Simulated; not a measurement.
The gradient vanishes at this geometry of AlH2Cl.

```xyz
4

Al     0.0802     0.1389     0.0275
H      1.6591     0.0589     0.1504
H     -0.7786     1.4663     0.1504
Cl    -0.9607    -1.6640    -0.3282
```
Charge 0, spin multiplicity 1.

Task: A frequency calculation with PBE/def2-TZVP, restricted follows. What does it show?

Result: Minimum. Modes (cm⁻¹): 493, 509, 578, 754, 1902, 1923.
